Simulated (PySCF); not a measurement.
# Finite-field polarisability of At (astatine, neutral)

[Xe] 4f14 5d10 6s2 6p5, 2P determinant. Computed with PySCF 2.14 in x2c-TZVPPall with one added diffuse shell each of s, p, d, f type (12s8p7d4f, 99 functions), with scalar relativity by spin-free X2C-1e. Frozen: [Xe] 4f14 5d10. Energy changes in a uniform field (μhartree):

| axis | F (au) | HF | MP2 | CCSD | CCSD(T) |
| --- | --- | --- | --- | --- | --- |
| x | 0.0024 | -99.262 | -102.202 | -102.157 | -102.666 |
| x | 0.0048 | -397.180 | -408.961 | -408.782 | -410.824 |
| y | 0.0023 | -104.029 | -107.224 | -106.990 | -107.692 |
| y | 0.0046 | -416.285 | -429.088 | -428.154 | -430.970 |

By symmetry the remaining axis equals y.

Q: Derive α along x at CCSD(T) from the two fields.

A: With ΔE = −αF²/2 − γF⁴/24, α = −(16 ΔE(F) − ΔE(2F))/(6F²) = 35.64 bohr³.

Q: And the mean polarisability at each level?

A: The components xx, yy, zz at CCSD(T) are 35.64, 40.71, 40.71, the third axis being equal by symmetry to one of the two computed. Means: HF 37.70, MP2 38.85, CCSD 38.78, CCSD(T) 39.02 bohr³. Reference: 42 ± 4 bohr³ (recommended; Schwerdtfeger and Nagle, table of static dipole polarizabilities (2023 update)).

Spin-orbit coupling, absent here, splits the open shell strongly.
